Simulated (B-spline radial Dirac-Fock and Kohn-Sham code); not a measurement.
These are calculated numbers from a radial finite-basis atomic code; the model is Dirac-Fock energy differences between relaxed states, corrected for Breit and QED terms. Free neutral atoms.

Question: Order these X-ray lines by photon energy, lowest first.
A. Re Lβ3
B. Po Lα1
C. Bi Lβ6
D. Pa Lℓ
E. Co Kα1
F. U Lη

Answer: E (6928.4 eV), A (10162.9 eV), B (11129.1 eV), D (11358.3 eV), C (12472.6 eV), F (15391.3 eV).
